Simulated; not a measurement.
Reactions of CH$_{5}$SbSe (`[CH3][SbH][SeH]`).

Isolated molecules relaxed with PBE0-D4/def2-TZVP; ΔE leaves out vibrations. CBS: MP2 limit from def2 TZ/QZ plus the TZ coupled-cluster correction, frozen cores. This one scheme is used for every species, atoms too. For atomizations the MP2-based limit and the directly extrapolated one differ by several kJ/mol either way, and by 10 to 25 for some Ge, Se and Sn compounds, so smaller differences from it don't rank the levels. DFT in def2-TZVPP. Open shells (•) are unrestricted, without spin–orbit coupling. Spin–orbit coupling would lower the free atoms: a little for C; clearly for Se. def2 core potentials past Kr. Bonds to Ga, Sb, Se are less sure, by a few kJ/mol each and by 10 to 20 or more in all where they break to atoms, as the def2 sets lack core-valence functions. Scalar relativity is left out up to krypton. Each species was taken in one conformer, which may not be the lowest.

```
                                                                          reaction  CCSD(T)/CBS(def2) (kcal/mol)
                 `[CH3][SbH][SeH]` + `CCC(C)=O` → `[CH3][SbH][C](C)=O` + `CC[SeH]`                          28.2
                                   `[CH3][SbH][SeH]` + H–F → `[F][SbH][SeH]` + CH₄                         -14.1
                                         `[CH3][SbH][SeH]` → C• + 5 H• + Sb• + Se•                             ?
                         `[CH3][SbH][SeH]` + `F[SiH3]` → `F[SiH2][SbH][SeH]` + CH₄                         -11.9
                           `[CH3][SbH][SeH]` + H₂Se → `[SeH][SeH]` + `[CH3][SbH2]`                          18.7
                           `[CH3][SbH][SeH]` + `[GaH3]` → `[GaH2][SbH][SeH]` + CH₄                             ?
                                `[CH3][SbH][SeH]` + NH₃ → `[CH3][SbH][NH2]` + H₂Se                          21.7
`[CH3][SbH][SeH]` + `[CH3][Ga]([F])[F]` → `[F][Ga]([F])[CH2][SeH]` + `[CH3][SbH2]`                             ?
                  `[CH3][SbH][SeH]` + `FC[SiH3]` → `FC[SiH2][SeH]` + `[CH3][SbH2]`                           3.3
```

(1) Fill in the missing values. (An estimate is asked.)

Largest T1 diagnostic: 0.015, for `[CH3][SbH][C](C)=O`.

## Answers

(1) The program gave: `[CH3][SbH][SeH]` → C• + 5 H• + Sb• + Se•: +567.5 kcal/mol; `[CH3][SbH][SeH]` + `[GaH3]` → `[GaH2][SbH][SeH]` + CH₄: -23.0 kcal/mol; `[CH3][SbH][SeH]` + `[CH3][Ga]([F])[F]` → `[F][Ga]([F])[CH2][SeH]` + `[CH3][SbH2]`: +31.5 kcal/mol.

Wall times of runs on species here (2 to 13 atoms): PBE0-D4/def2-TZVPP single point (20 runs), 0.15 to 5.5 s each; PBE0-D4/def2-TZVP relaxation (20 runs), 0.76 s to 1.8 min each; CCSD(T)/def2-TZVPP single point (20 runs), 0.25 s to 7.9 min each; PBE0-D4/def2-TZVP vibrational analysis (19 runs), 1.2 s to 3.2 min each. They ran on 2 to 4 threads of various AMD EPYC, Arm Neoverse and Intel Xeon processors (where recorded). Some hosts were shared, so the times are rough. The program was a development build.
